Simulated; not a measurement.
Reaction (substitution at a C–C bond): `C=CCCC` + `[NH2][Al]([F])[Br]` → `C[NH][Al]([F])[Br]` + `C=CCC`

Gas-phase electronic energies from the program, PBE0-D4/def2-TZVP geometries. CCSD(T)/CBS is the MP2 limit (def2-TZVPP, def2-QZVPP) plus CCSD(T) − MP2 in def2-TZVPP, frozen cores. DFT in def2-TZVPP. For Br outer-core shells are correlated without core-valence functions, which leaves a few kJ/mol of doubt a bond. Scalar relativity is left out up to krypton. Each species was taken in one conformer, which may not be the lowest.

`C=CCCC`:

```xyz
15

C     0.202   -0.411    2.608
C     0.438    0.332    1.536
C     0.531   -0.179    0.138
C    -0.517    0.431   -0.788
C    -0.387   -0.056   -2.220
H     0.137    0.023    3.599
H     0.069   -1.487    2.532
H     0.562    1.407    1.659
H     1.527    0.048   -0.265
H     0.436   -1.270    0.137
H    -0.430    1.523   -0.758
H    -1.513    0.196   -0.400
H    -1.148    0.390   -2.865
H    -0.499   -1.143   -2.277
H     0.592    0.196   -2.636
```

`[NH2][Al]([F])[Br]`:

Z-matrix (Å, degrees):
```
N
Al 1 1.746
H 1 1.007 2 124.6
H 1 1.006 2 124.3 3 180.0
F 2 1.642 1 119.7 3 0.0
Br 2 2.237 1 121.2 3 180.0
```

`C[NH][Al]([F])[Br]`:

Cartesian coordinates in Å:
```
C -0.069 -0.774 1.102
N 0.140 -0.426 -0.291
Al -0.013 1.143 -1.045
F -0.446 2.441 -0.135
Br 0.369 1.414 -3.234
H -0.869 -1.513 1.224
H -0.356 0.113 1.669
H 0.838 -1.179 1.565
H 0.407 -1.219 -0.854
```

`C=CCC`:

Cartesian coordinates in Å:
```
C -1.926 0.029 0.511
C -0.794 -0.538 0.118
C 0.576 -0.055 0.459
C 1.393 0.299 -0.779
H -1.925 0.913 1.141
H -2.892 -0.368 0.222
H -0.841 -1.423 -0.517
H 0.502 0.812 1.123
H 1.102 -0.837 1.020
H 1.482 -0.559 -1.450
H 0.920 1.109 -1.339
H 2.402 0.617 -0.508
```

```tsv
species	r2SCAN0 energy (Eh)
`C=CCCC`	-196.46035
`[NH2][Al]([F])[Br]`	-2972.51984
`C[NH][Al]([F])[Br]`	-3011.80360
`C=CCC`	-157.16008
```

**Question.** Work out ΔE.

**Answer.** ΔE = (-3011.80360) + (-157.16008) − (-196.46035) − (-2972.51984) = 0.01651 Eh = +43.3 kJ/mol. CCSD(T)/CBS gives +45.0 kJ/mol.

Largest T1 diagnostic among the species: 0.010.

From BLYP to BHLYP (50 % exact exchange), in def2-TZVPP and without D4, ΔE moves by +4.6 kJ/mol. At CCSD(T), def2-SVP lies −8.9 kJ/mol from the extrapolated value and def2-TZVPP −2.0 kJ/mol. Leaving LDA and LC-ωPBE aside and taking each functional with its dispersion term where it has one, the values, not all of them listed here, spread over 7.0 kJ/mol, from BLYP-D4 to PBE-QIDH. LDA lies +3.2 kJ/mol from PBE without D4.

Wall-clock times of runs on species here (6 to 15 atoms): BLYP-D4/def2-TZVPP single point (4 runs), 1.6 to 11 s each on 2 to 4 threads; PBE0-D4/def2-TZVPP single point (4 runs), 1.9 to 15 s each on 2 to 4 threads; LC-wPBE/def2-TZVPP single point (2 runs), 3.4 to 12 s each on 2 to 4 threads; MP2/def2-QZVPP single point (4 runs), 6.5 to 21 s each on 2 to 4 threads, plus one NVIDIA H100 GPU for one of the runs; CCSD(T)/def2-TZVPP single point (4 runs), 6 s to 2.4 min each on 2 to 4 threads, plus one NVIDIA H100 GPU for one of the runs; PBE0-D4/def2-TZVP vibrational analysis (3 runs), 84 s to 3 min each on 2 to 4 threads. The processor was virtual AMD Turin (where recorded). Some hosts and some GPUs were shared with other jobs. The program was a development build.
